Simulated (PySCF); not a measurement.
IRb, singlet, at a GFN2-xTB geometry (such geometries of metal compounds can be far from the true shape) (all electrons, no relativity).

Input for PySCF:
```python
from pyscf import gto, scf, dft

mol = gto.Mole()
mol.atom = '''
    Rb   -0.00000000   -0.00000000   -1.91534858
    I     0.00000000    0.00000000    1.33713014
'''
mol.basis = '3-21g'
mol.verbose = 4
mol.build()

mf = dft.RKS(mol)
mf.xc = 'camb3lyp'
mf.kernel()
mf.analyze()
```

Question: Give the nuclear repulsion energy at the level CAMB3LYP/3-21G (PySCF).

Answer: 319.0541 Eh

Question: Predict the HOMO energy from CAMB3LYP/3-21G.

Answer: -6.02 eV

Question: What is the computed total energy (CAMB3LYP/3-21G)?

Answer: -9816.9403 Eh

Question: Predict the number of basis functions from CAMB3LYP/3-21G.

Answer: 57

Question: Estimate the HOMO-LUMO gap that CAMB3LYP/3-21G returns for this input.

Answer: 4.71 eV

Question: What dipole moment does CAMB3LYP/3-21G give?

Answer: 13.24 D
